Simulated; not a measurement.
Values are calculated unless marked as measured or tabulated.
Ti9+, configuration [Ne] 3s2 3p1. Level of theory: non-relativistic Kohn-Sham, TPSS, spin-polarised, spherical densities, point nucleus; open shells are filled with parallel spins first; meta-GGA in the generalised Kohn-Sham scheme (a radial shooting solver on a logarithmic mesh with Libxc functionals).

Local quantities along the radius. ELF = 1/(1 + alpha^2) is the electron localisation function; alpha = (tau - tau_W)/tau_unif compares the Pauli kinetic energy density with that of the uniform gas (summed over spins).

r (bohr)	ELF	alpha
0.004042	1.000	0.01336
0.005056	1.000	0.01419
0.006377	1.000	0.01535
0.007978	1.000	0.01690
0.01006	1.000	0.01914
0.01259	1.000	0.02228
0.01587	0.999	0.02717
0.01986	0.999	0.03459
0.02484	0.998	0.04682
0.03133	0.995	0.06941
0.0392	0.988	0.1114
0.04943	0.960	0.2030
0.06185	0.861	0.4012
0.07737	0.594	0.8262
0.09758	0.307	1.501
0.1221	0.257	1.700
0.154	0.443	1.121
0.1926	0.712	0.6362
0.241	0.842	0.4324
0.3039	0.859	0.4059
0.3802	0.719	0.6257
0.4794	0.242	1.771
0.5998	0.114	2.784
0.7564	0.508	0.9851
0.9464	0.878	0.3731
1.184	0.886	0.3582
1.493	0.662	0.7144
1.868	0.154	2.341
2.356	0.005	14.31
2.947	0.000	158.8

On this mesh the ELF has minima near r = 0.11, 0.60 bohr, which separate the shells, and maxima near 0.27 (0.86), 1.1 (0.90).

Cost: the calculation behind this took 0.12 s (wall time) on one thread (processor not recorded).
